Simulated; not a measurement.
The gradient vanishes at this geometry of SiHF.

```xyz
3

Si    -0.0076     0.0000    -0.7019
H      1.1776     0.0000     0.2841
F     -1.1701     0.0000     0.4178
```
Charge 0, spin multiplicity 1.

### Question
Minimum or saddle, according to r2SCAN/def2-TZVP, restricted?

### Answer
Minimum. Harmonic wavenumbers (cm⁻¹): 844, 871, 1950.
